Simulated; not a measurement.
The structure below was handed to an optimiser as a first guess. WCl5 (intended: SMILES [Cl][W]([Cl])([Cl])([Cl])[Cl]), every atom displaced at random, sigma 0.10 A.

```xyz
6

W     -0.1982    -0.0529    -0.0656
Cl     1.9726    -0.3390    -1.0224
Cl     0.9433    -0.9468     1.9476
Cl    -1.1221     0.9910    -1.9944
Cl    -1.5130    -1.4751     0.0368
Cl    -0.0825     1.8227     1.0979
```
Charge 0, spin multiplicity 2.

Q: What does the optimisation end at, by B3LYP (VWN5)/def2-TZVP with def2 ECPs, unrestricted?

A: After 9 energy evaluations the energy has fallen by 41.9 kcal/mol and the intended bonds are there. The end point (C2v): minimum.

Final geometry:
Bonds (Å): W1–Cl2 2.264, W1–Cl3 2.333, W1–Cl4 2.333, W1–Cl5 2.251, W1–Cl6 2.263; angles (°): Cl2–W1–Cl3 89.5, Cl2–W1–Cl4 89.5, Cl2–W1–Cl5 122.0, Cl2–W1–Cl6 115.7, Cl3–W1–Cl4 178.0, Cl3–W1–Cl5 91.0, Cl3–W1–Cl6 89.5, Cl4–W1–Cl5 91.0, Cl4–W1–Cl6 89.5, Cl5–W1–Cl6 122.3.

At the end point <S²> = 0.75. Spin–orbit coupling is left out, which matters for heavy atoms. The multiplicity was held at 2; other spin states were not compared, and one may lie lower. Bonds are judged by distance (1.2 times the sum of covalent radii, 1.32 for bridging hydrogen, 1.5 where pieces are held stiffly; atoms across a flat four-ring of two O, N, S or halogen bridges, and doubly bridged s-block atoms, are not joined).
